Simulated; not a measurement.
Reactions of `NB(Cl)CF`.

Gas-phase electronic energies from the program, PBE0-D4/def2-TZVP geometries. CCSD(T)/CBS is the MP2 limit (def2-TZVPP, def2-QZVPP) plus CCSD(T) − MP2 in def2-TZVPP, frozen cores. This one scheme is used for every species. Elements past krypton have def2 core potentials. For Ga, In outer-core shells are correlated without core-valence functions, which leaves a few kJ/mol of doubt a bond. Scalar relativity is left out up to krypton. Each species was taken in one conformer, which may not be the lowest.

Task: Order these by ΔE at CCSD(T)/CBS, lowest first. (Best estimate.)
A. `NB(Cl)CF` + `O=CO` → `O=COCF` + `NBCl`
B. `NB(Cl)CF` + `[SiH3]OCCS` → `FCB(Cl)O[SiH3]` + `NCCS`
C. `NB(Cl)CF` + `[SiH3]OC1=CC1` → `NB(Cl)O[SiH3]` + `FCC1=CC1`
D. `NB(Cl)CF` + H–F → `NB(F)Cl` + `CF`
E. `NB(Cl)CF` + `OCS` → `OB(Cl)CF` + `NCS`
F. `NB(Cl)CF` + `[SiH3][CH2][GaH2]` → `FC[B](Cl)[GaH2]` + `NC[SiH3]`
G. `NB(Cl)CF` + `C#[C][InH][Cl]` → `NBCF` + `C#[C][In]([Cl])[Cl]`
H. `NB(Cl)CF` + `CCO` → `NB(O)Cl` + `CCCF`

Result: H (-187.0 kJ/mol), C (-174.5 kJ/mol), D (-134.8 kJ/mol), G (-40.9 kJ/mol), B (-29.6 kJ/mol), E (-15.7 kJ/mol), A (+40.6 kJ/mol), F (+228.0 kJ/mol).

Largest T1 diagnostic: 0.016, for `O=CO`.

Wall times of runs on species here (2 to 13 atoms): PBE0-D4/def2-TZVPP single point (25 runs), 0.15 to 7 s each; PBE0-D4/def2-TZVP vibrational analysis (22 runs), 1.2 s to 5.1 min each. They ran on 2 to 4 threads of various AMD EPYC, Arm Neoverse and Intel Xeon processors (where recorded). Some hosts were shared, and the program was a development build.
